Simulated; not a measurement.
C2H7FO2Si2 can be A, `C=C[Si@@H](O)[Si@@H](O)F`, or B, `C=C[SiH2][Si](O)(O)F`.

Isolated molecules relaxed with PBE0-D4/def2-TZVP; ΔE leaves out vibrations. CBS: MP2 limit from def2 TZ/QZ plus the TZ coupled-cluster correction, frozen cores. DFT in def2-TZVPP. B3LYP here is the variant with VWN-RPA as its local correlation; programs differ in this. One conformer a species, not always the lowest.

Question: Which isomer does CCSD(T)/CBS put lower? Give the gap. (Estimate.)

Answer: the program gave: B, by 36.3 kJ/mol.

Question: Give E(B) − E(A) in kJ/mol with HF/def2-TZVPP, B3LYP, PBE0-D4, CCSD(T)/def2-TZVPP, B3LYP-D4, CCSD/def2-TZVPP, ωB97M-V. (Estimate.)

Answer: Computed: HF/def2-TZVPP -33.0, B3LYP -31.9, PBE0-D4 -37.1, CCSD(T)/def2-TZVPP -38.0, B3LYP-D4 -35.1, CCSD/def2-TZVPP -37.2, ωB97M-V -37.4. None reverses the order clearly.

Largest T1 diagnostic: 0.013.

The D4 term adds −3.2 kJ/mol with B3LYP and −1.7 kJ/mol with PBE0; it sums over pairs of atoms, weighted by their polarisabilities, and B3LYP, whose exchange is more repulsive, gets the larger term. In def2-TZVPP, CCSD(T) changes the Hartree–Fock value by −5.0 kJ/mol (the triples alone add −0.8 kJ/mol) and MP2 changes it by −3.4 kJ/mol.

Wall-clock times of runs on species here (14 atoms): PBE0-D4/def2-TZVPP single point (2 runs), 2.6 to 5.5 s each; PBE0-D4/def2-TZVP relaxation (2 runs), 58 to 90 s each. They ran on one NVIDIA H100 GPU, with 2 threads of AMD EPYC 7R13. The hosts and some GPUs were shared, and the program was a development build.
